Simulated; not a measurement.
Born–Oppenheimer molecular dynamics of H$_{6}$SSn (8 atoms, charge 0, multiplicity 1). It starts at the highest image of a converged band. Of that band: Beside the main top the profile has a ripple of under 15 meV (maxima at images 2, 6), which may be a very shallow well or noise. Neighbouring images differ by up to 1.6 eV, so the band resolves the path poorly. A vibrational analysis at the climbing image gives 2 clearly imaginary modes (1311i, 87i cm⁻¹): a point of higher order, so a lower path passes nearby.

Computed with RKS PBE0-D4/def2-SVP.

```yaml
ensemble: NVE (velocity Verlet)
time_step: 0.5 fs
steps_asked: 200
starting_velocities_drawn_for: 300 K
seed: 7311
```

First frame:

```xyz
8
Properties=species:S:1:pos:R:3
Sn -0.204 0.060 -0.202
H -0.235 -0.227 1.817
H 1.504 -0.014 0.079
H -0.512 1.575 -0.934
H -0.664 -1.357 -1.037
S -2.724 0.244 1.014
H -2.951 -1.082 0.876
H -1.198 -0.071 1.775
```

Problem. How far do the bonds stretch over the last three quarters of this one trajectory? (Pairs bonded in most of those frames.)

Solution. 
```
  bond  mean (Å)  spread (Å)  shortest  longest
Sn1–H2     1.735       0.102      1.57     1.90
Sn1–H3     1.736       0.030      1.69     1.80
Sn1–H4     1.722       0.042      1.65     1.79
Sn1–H5     1.724       0.048      1.64     1.80
 S6–H7     1.352       0.023      1.31     1.39
 S6–H8     1.388       0.102      1.23     1.53
```

Mean temperature of the second half: 1852 K. The conserved energy stayed within 0.44 meV per atom of its start (net change -0.12 meV per atom), so the integration is sound. The system heated up, since it started high on the potential surface and ran downhill. A run of 0.1 ps of so small a system gives no equilibrium averages. The orbitals stay closed-shell, which can raise the energy where a bond breaks towards radicals; this wasn't checked here.

Run time: 9.1 min on 1 thread of Arm Neoverse V1 (shared host), peak memory 0.14 GiB.
